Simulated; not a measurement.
Born–Oppenheimer molecular dynamics of C₄H₁₀OSi (16 atoms, charge 0, multiplicity 1). It goes on from the last frame of an earlier run, with new velocities.

These are results of an electronic-structure code, RKS BLYP/STO-3G, not measurements.

- ensemble: NVT, Nosé–Hoover chain
- time step: 0.5 fs
- steps asked: 216
- set temperature: 100 K
- thermostat: time constant 100 fs, chain length 3 (defaults)
- seed: 637522

Frames 0.5 fs apart, positions in Å.

Velocities at 35 fs (Å/ps):

```
C -0.23 5.21 -1.37
C -1.71 -1.49 4.34
C 1.79 2.57 -1.26
C 0.32 -1.35 -4.02
Si 3.19 1.01 -0.14
O -0.49 0.94 3.03
H -17.25 -1.53 -26.69
H 8.95 -21.67 -7.69
H -20.76 -4.78 0.74
H -7.73 3.28 -4.50
H 2.52 0.85 -2.33
H -19.02 -23.97 10.71
H 13.05 -34.17 -13.62
H -9.64 -14.53 -6.01
H -13.90 3.25 20.18
H -19.29 -8.58 12.52
```

```xyz
16
Properties=species:S:1:pos:R:3 time_fs=35 energy_less_start_eV=-0.255 T=224
C 0.550 0.133 1.974
C 0.674 0.271 0.415
C 0.724 -1.118 -0.421
C -0.196 -0.656 -1.652
Si -0.752 0.918 -0.741
O -2.314 0.752 -0.056
H 1.460 -0.297 2.430
H -0.380 -0.429 2.211
H 0.451 1.138 2.421
H 1.615 0.857 0.188
H 0.214 -1.865 0.169
H 1.748 -1.520 -0.708
H 0.437 -0.523 -2.562
H -0.993 -1.379 -1.905
H -0.482 2.277 -1.337
H -2.651 1.746 0.035
16
Properties=species:S:1:pos:R:3 time_fs=35.5 energy_less_start_eV=-0.262 T=228
C 0.550 0.136 1.973
C 0.673 0.270 0.417
C 0.725 -1.117 -0.422
C -0.196 -0.656 -1.654
Si -0.750 0.919 -0.741
O -2.314 0.753 -0.055
H 1.451 -0.298 2.417
H -0.375 -0.441 2.208
H 0.441 1.136 2.421
H 1.610 0.858 0.186
H 0.214 -1.866 0.169
H 1.737 -1.531 -0.703
H 0.443 -0.540 -2.568
H -0.998 -1.386 -1.908
H -0.489 2.277 -1.326
H -2.660 1.741 0.041
16
Properties=species:S:1:pos:R:3 time_fs=36 energy_less_start_eV=-0.263 T=227
C 0.549 0.138 1.972
C 0.672 0.270 0.419
C 0.726 -1.115 -0.423
C -0.196 -0.657 -1.656
Si -0.748 0.919 -0.741
O -2.315 0.753 -0.053
H 1.443 -0.301 2.404
H -0.369 -0.452 2.205
H 0.430 1.135 2.422
H 1.605 0.859 0.184
H 0.214 -1.869 0.170
H 1.726 -1.541 -0.697
H 0.448 -0.556 -2.574
H -1.002 -1.393 -1.911
H -0.497 2.277 -1.316
H -2.669 1.735 0.047
16
Properties=species:S:1:pos:R:3 time_fs=36.5 energy_less_start_eV=-0.256 T=223
C 0.549 0.141 1.971
C 0.672 0.269 0.421
C 0.727 -1.113 -0.423
C -0.196 -0.658 -1.658
Si -0.746 0.920 -0.741
O -2.316 0.754 -0.052
H 1.437 -0.306 2.393
H -0.362 -0.463 2.203
H 0.419 1.134 2.424
H 1.599 0.859 0.183
H 0.212 -1.874 0.171
H 1.714 -1.550 -0.691
H 0.452 -0.571 -2.579
H -1.006 -1.400 -1.913
H -0.505 2.275 -1.305
H -2.677 1.728 0.053
16
Properties=species:S:1:pos:R:3 time_fs=37 energy_less_start_eV=-0.242 T=215
C 0.548 0.144 1.970
C 0.672 0.269 0.423
C 0.728 -1.111 -0.424
C -0.195 -0.659 -1.661
Si -0.744 0.920 -0.741
O -2.316 0.755 -0.050
H 1.432 -0.312 2.382
H -0.354 -0.475 2.201
H 0.407 1.135 2.425
H 1.592 0.859 0.182
H 0.209 -1.881 0.173
H 1.702 -1.558 -0.685
H 0.454 -0.586 -2.583
H -1.008 -1.406 -1.915
H -0.514 2.272 -1.294
H -2.685 1.720 0.059
16
Properties=species:S:1:pos:R:3 time_fs=37.5 energy_less_start_eV=-0.223 T=204
C 0.547 0.147 1.969
C 0.672 0.268 0.424
C 0.728 -1.109 -0.425
C -0.195 -0.661 -1.664
Si -0.743 0.921 -0.741
O -2.317 0.755 -0.049
H 1.430 -0.319 2.374
H -0.345 -0.486 2.200
H 0.396 1.136 2.428
H 1.585 0.858 0.181
H 0.206 -1.888 0.176
H 1.691 -1.565 -0.679
H 0.455 -0.599 -2.585
H -1.010 -1.411 -1.916
H -0.523 2.268 -1.283
H -2.692 1.713 0.064
16
Properties=species:S:1:pos:R:3 time_fs=38 energy_less_start_eV=-0.200 T=190
C 0.545 0.149 1.967
C 0.672 0.268 0.425
C 0.728 -1.107 -0.425
C -0.194 -0.663 -1.667
Si -0.741 0.921 -0.740
O -2.317 0.756 -0.047
H 1.430 -0.328 2.367
H -0.336 -0.496 2.200
H 0.386 1.138 2.431
H 1.578 0.858 0.181
H 0.202 -1.895 0.178
H 1.683 -1.571 -0.674
H 0.454 -0.611 -2.586
H -1.009 -1.414 -1.917
H -0.531 2.264 -1.273
H -2.699 1.706 0.069
16
Properties=species:S:1:pos:R:3 time_fs=38.5 energy_less_start_eV=-0.175 T=176
C 0.543 0.152 1.965
C 0.672 0.268 0.426
C 0.728 -1.105 -0.425
C -0.194 -0.664 -1.670
Si -0.738 0.922 -0.740
O -2.318 0.756 -0.046
H 1.432 -0.338 2.362
H -0.326 -0.506 2.200
H 0.375 1.140 2.434
H 1.572 0.857 0.181
H 0.198 -1.901 0.180
H 1.676 -1.576 -0.670
H 0.452 -0.622 -2.587
H -1.007 -1.416 -1.916
H -0.540 2.261 -1.264
H -2.705 1.700 0.073
16
Properties=species:S:1:pos:R:3 time_fs=39 energy_less_start_eV=-0.150 T=162
C 0.542 0.155 1.964
C 0.673 0.267 0.427
C 0.727 -1.103 -0.425
C -0.193 -0.666 -1.673
Si -0.736 0.922 -0.740
O -2.319 0.757 -0.044
H 1.436 -0.348 2.358
H -0.315 -0.516 2.201
H 0.365 1.143 2.438
H 1.567 0.858 0.181
H 0.194 -1.907 0.180
H 1.673 -1.581 -0.667
H 0.449 -0.631 -2.587
H -1.004 -1.417 -1.914
H -0.548 2.258 -1.255
H -2.711 1.696 0.078
16
Properties=species:S:1:pos:R:3 time_fs=39.5 energy_less_start_eV=-0.127 T=149
C 0.539 0.157 1.962
C 0.673 0.267 0.428
C 0.726 -1.101 -0.425
C -0.193 -0.669 -1.676
Si -0.734 0.923 -0.740
O -2.319 0.757 -0.043
H 1.441 -0.357 2.356
H -0.305 -0.525 2.201
H 0.355 1.145 2.442
H 1.563 0.858 0.181
H 0.191 -1.910 0.180
H 1.672 -1.585 -0.664
H 0.446 -0.639 -2.586
H -1.000 -1.416 -1.912
H -0.556 2.257 -1.248
H -2.716 1.693 0.082
16
Properties=species:S:1:pos:R:3 time_fs=40 energy_less_start_eV=-0.106 T=136
C 0.537 0.160 1.960
C 0.673 0.267 0.428
C 0.724 -1.099 -0.424
C -0.192 -0.671 -1.680
Si -0.732 0.923 -0.739
O -2.320 0.757 -0.041
H 1.446 -0.366 2.354
H -0.295 -0.533 2.203
H 0.346 1.146 2.446
H 1.561 0.860 0.181
H 0.188 -1.912 0.178
H 1.674 -1.589 -0.663
H 0.441 -0.645 -2.586
H -0.995 -1.415 -1.909
H -0.564 2.257 -1.241
H -2.721 1.691 0.086
16
Properties=species:S:1:pos:R:3 time_fs=40.5 energy_less_start_eV=-0.088 T=126
C 0.535 0.162 1.958
C 0.673 0.267 0.428
C 0.722 -1.098 -0.424
C -0.192 -0.674 -1.683
Si -0.730 0.923 -0.739
O -2.321 0.757 -0.040
H 1.451 -0.372 2.353
H -0.286 -0.541 2.204
H 0.338 1.147 2.450
H 1.560 0.862 0.181
H 0.185 -1.912 0.175
H 1.679 -1.591 -0.662
H 0.437 -0.650 -2.586
H -0.990 -1.413 -1.905
H -0.571 2.259 -1.236
H -2.726 1.692 0.089
```

Of the whole run (108 fs, mean temperature of the second half 140 K): The conserved energy stayed within 0.11 meV per atom of its start (net change -0.082 meV per atom), so the integration is sound. The mean temperature of the second half is 40 % above the set value. A run of 0.11 ps of so small a system gives no equilibrium averages. Limits of this set-up: minimal basis.

The run took 13 min on 1 thread of Arm Neoverse V1, on a shared host, peak memory 0.1 GiB.
